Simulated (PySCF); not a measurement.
**19F chemical shifts**

- shielding tensors at PBE0/pcSseg-1 (GIAO)
- coordinates at the GFN2-xTB level
- run in PySCF
- isolated molecule, no relativistic terms, single conformer, one averaged value for each set of equivalent atoms

Shieldings were converted by a linear fit to measured shifts: 19F (scatter 6.0 ppm rms, 7.0 ppm with the 5 outliers that the fit left out vs CFCl3, solution or neat liquid, with a term for F on sp3 carbon). Occasional misses reach two or three times the rms, and more in compound classes unlike the fitted ones.

(1) Give the 19F shifts of `CO[SiH](OC)C(F)(F)F`, `C[C@@H](OC=O)OC(=O)C(F)(F)F`, `O=S1(=O)CCC[C@H]1C(F)=C(F)F`, `C#CC/P=P/CC(F)(F)F`.

(2) Match the shifts -56.6, -74.5, -101.2 ppm to `Fc1cc[pH]c1`, `FC(F)OC([SiH3])([SiH3])[SiH3]`, `C#Cc1nnc(C(F)(F)F)s1`.

## Answers

(1) 
| compound | environment | δ (ppm) |
| --- | --- | --- |
| CO[SiH](OC)C(F)(F)F | fluorine of a CF3 group (×3) | -68.7 |
| C[C@@H](OC=O)OC(=O)C(F)(F)F | fluorine of a CF3 group (×3) | -73.6 |
| [O:1]=[S:2]1(=[O:3])[CH2:4][CH2:5][CH2:6][C@H:7]1[C:8]([F:9])=[C:10]([F:11])[F:12] | F12: vinylic fluorine | -96.3 |
| [O:1]=[S:2]1(=[O:3])[CH2:4][CH2:5][CH2:6][C@H:7]1[C:8]([F:9])=[C:10]([F:11])[F:12] | F11: vinylic fluorine | -113.5 |
| [O:1]=[S:2]1(=[O:3])[CH2:4][CH2:5][CH2:6][C@H:7]1[C:8]([F:9])=[C:10]([F:11])[F:12] | F9: vinylic fluorine | -191.2 |
| C#CC/P=P/CC(F)(F)F | fluorine of a CF3 group (×3) | -59.6 |

(2) -56.6: C#Cc1nnc(C(F)(F)F)s1 (fluorine of a CF3 group); -74.5: FC(F)OC([SiH3])([SiH3])[SiH3] (fluorine of a CF2 group); -101.2: Fc1cc[pH]c1 (fluorine on an unsaturated ring).

Run times: 7 timed runs behind this (PBE0/pcSseg-1 NMR shielding; inputs of 10 to 19 atoms) took 19 s to 2.2 min of wall time each (median 64 s), on one thread of various Arm Neoverse and Intel Xeon processors (where recorded). Some hosts were shared with other jobs.
